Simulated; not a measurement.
Reaction (redistribution): `CB(F)BC=N` + `C=CB(C)Cl` → `CB(F)BCl` + `C=CB(C)C=N`

Gas-phase electronic energies from the program, PBE0-D4/def2-TZVP geometries. CBS: MP2 limit from def2 TZ/QZ plus the TZ coupled-cluster correction, frozen cores. DFT in def2-TZVPP. B3LYP here is the variant with VWN-RPA as its local correlation; programs differ in this. One conformer a species, not always the lowest.

| level | ΔE (kJ/mol) | difference from CCSD(T)/CBS |
| --- | --- | --- |
| PBE0-D4 | 5.6 | 3.6 |
| B3LYP-D4 | 4.6 | 2.6 |
| ωB97X-V | 3.8 | 1.8 |
| B2PLYP | 3.7 | 1.7 |
| PBE | 8.5 | 6.5 |
| r2SCAN | 9.9 | 7.9 |
| PBE0 | 5.9 | 3.9 |
| B3LYP | 4.9 | 2.9 |
| HF/def2-TZVPP | 2.3 | 0.3 |
| MP2/def2-TZVPP | 2.0 | 0.0 |
| SCS-MP2/def2-TZVPP | 0.9 | -1.1 |
| MP2/def2-QZVPP | 2.5 | 0.5 |
| SCS-MP2/def2-QZVPP | 1.5 | -0.5 |
| HF/CBS(def2) | 2.0 | 0.0 |
| MP2/CBS(def2) | 3.1 | 1.1 |
| CCSD/CBS(def2) | 2.0 | 0.0 |
| CCSD(T)/CBS | 2.0 | 0 |

Largest T1 diagnostic among the species: 0.015.

CCSD(T)/CBS has its own doubt, a few kJ/mol and more with outer-core shells, so smaller differences from it don't rank the levels.

Wall times of runs on species here (9 to 14 atoms): PBE0-D4/def2-TZVPP single point (4 runs), 2.3 to 4.9 s each; CCSD(T)/def2-TZVPP single point (4 runs), 1.8 to 10 min each. They ran on 2 to 4 threads of various Arm Neoverse and Intel Xeon processors. The hosts were shared with other jobs. The program was a development build.
